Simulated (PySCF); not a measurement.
# Steps of a relaxation of [Ta(P5)(CO)2]2+

[Ta(P5)(CO)2]2+ (triplet). PySCF 2.14.0, UKS r2SCAN, Ta def2-SVP with ECP60, P def2-SVP, C def2-SVP, O def2-SVP; non-relativistic Hamiltonian with scalar-relativistic core potentials where named; density fitting; no spin-orbit coupling. Origin of the start: template. Columns: position (Å) and force (eV/Å). Energies are counted from the last step; some of the 23 steps are shown. Forces carry noise of the integration grid, about 0.01 to 0.03 eV/Å.

Run from Python with OMP_NUM_THREADS=4. Where DIIS fails, smearing, a level shift and second-order steps follow.
It took 6.4 min on 4 threads of Arm Neoverse V1, on a shared host, from the converged density of the start.

```xyz
10
step 0  E = 1.201 eV
Ta    0.0000    0.0000   -0.4513     0.00   -0.10    2.27
P     0.0000    1.8000    1.3408     0.00    0.99    0.17
P    -1.7119    0.5562    1.3408    -2.25    0.79    0.73
P    -1.0580   -1.4562    1.3408    -0.95   -1.19    0.25
P     1.0580   -1.4562    1.3408     0.95   -1.19    0.25
P     1.7119    0.5562    1.3408     2.25    0.79    0.73
C     1.5230    0.0000   -1.8121     4.04   -0.05   -3.77
O     2.3806    0.0000   -2.5783    -1.66    0.00    1.57
C    -1.5230    0.0000   -1.8121    -4.04   -0.05   -3.77
O    -2.3806    0.0000   -2.5783     1.66    0.00    1.57
```

```xyz
10
step 7  E = 0.000 eV
Ta    0.0000    0.0253   -0.3371     0.00    0.04   -0.02
P     0.0000    1.8301    1.3927     0.00    0.08    0.04
P    -1.8122    0.5804    1.5001    -0.04    0.02   -0.01
P    -1.1081   -1.4824    1.3866    -0.02   -0.06    0.01
P     1.1081   -1.4824    1.3866     0.02   -0.05    0.01
P     1.8122    0.5804    1.5001     0.04    0.02   -0.01
C     1.6645   -0.0108   -1.9774    -0.01   -0.01   -0.04
O     2.5230   -0.0149   -2.7014    -0.07   -0.01    0.04
C    -1.6645   -0.0108   -1.9774     0.02   -0.01   -0.04
O    -2.5230   -0.0149   -2.7014     0.07   -0.01    0.03
```

```xyz
10
step 15  E = -0.001 eV
Ta    0.0000    0.0553   -0.3023     0.00    0.00   -0.07
P     0.0000    1.8400    1.4600     0.00    0.01    0.01
P    -1.8135    0.5847    1.5251    -0.03    0.03    0.03
P    -1.1120   -1.4807    1.3858     0.02   -0.02    0.00
P     1.1120   -1.4807    1.3858    -0.02   -0.02    0.00
P     1.8135    0.5847    1.5251     0.03    0.03    0.03
C     1.6043   -0.0138   -1.9998     0.05   -0.01   -0.02
O     2.4354   -0.0379   -2.7542    -0.06   -0.01    0.02
C    -1.6043   -0.0138   -1.9998    -0.05   -0.01   -0.02
O    -2.4354   -0.0379   -2.7542     0.06   -0.01    0.02
```

Q: Where does the relaxation end?

A: It converges at step 22 in Cs:
```xyz
10
step 22  E = 0
Ta    0.0000    0.0732   -0.2943
P     0.0000    1.8417    1.4947
P    -1.8154    0.5900    1.5473
P    -1.1106   -1.4775    1.3771
P     1.1106   -1.4775    1.3771
P     1.8154    0.5900    1.5473
C     1.5869   -0.0168   -2.0054
O     2.3947   -0.0532   -2.7834
C    -1.5869   -0.0168   -2.0054
O    -2.3947   -0.0532   -2.7834
```

Q: How did the contacts change?

A: 
```json
{"contact": "Ta1–P4 (P5)", "start (Å)": "2.540", "end (Å)": "2.536"}
{"contact": "Ta1–C7 (CO)", "start (Å)": "2.042", "end (Å)": "2.335"}
{"contact": "Ta1–C9 (CO)", "start (Å)": "2.042", "end (Å)": "2.335"}
{"contact": "Ta1–P2 (P5)", "start (Å)": "2.540", "end (Å)": "2.516"}
```


No frequency check is given that shows the relaxed geometry to be a minimum. Open shells may have lower solutions than the one found.
